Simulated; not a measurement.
Results of a calculation; reference values are marked as such.
The californium ion Cf3+, 95 electrons, occupied as [Rn] 5f9. Level of theory: Dirac Kohn-Sham, PBE, spin-unpolarised, spherical densities, point nucleus; open shells are shared between the two j in proportion to 2j + 1 (a radial shooting solver on a logarithmic mesh with Libxc functionals).

Spin-orbit splittings of the eigenvalues, e(l+1/2) - e(l-1/2), with zeta = 2 splitting/(2l+1) and mean radii in bohr:

| shell | occ. | splitting (eV) | zeta (eV) | <r> j=l-1/2 | <r> j=l+1/2 |
|---|---|---|---|---|---|
| 2p | 6 | 5273 | 3516 | 0.04099 | 0.05209 |
| 3p | 6 | 1235 | 823.6 | 0.1249 | 0.1448 |
| 3d | 10 | 240.6 | 96.23 | 0.1244 | 0.1301 |
| 4p | 6 | 332.3 | 221.5 | 0.2858 | 0.3240 |
| 4d | 10 | 59.52 | 23.81 | 0.3182 | 0.3293 |
| 4f | 14 | 16.31 | 4.661 | 0.3132 | 0.3185 |
| 5p | 6 | 84.47 | 56.32 | 0.6087 | 0.6891 |
| 5d | 10 | 12.57 | 5.026 | 0.7568 | 0.7843 |
| 5f | 9 | 1.739 | 0.4968 | 1.111 | 1.143 |
| 6p | 6 | 13.88 | 9.254 | 1.427 | 1.666 |

Run time: the calculation behind this took 0.29 s of wall time on one thread (processor not recorded).
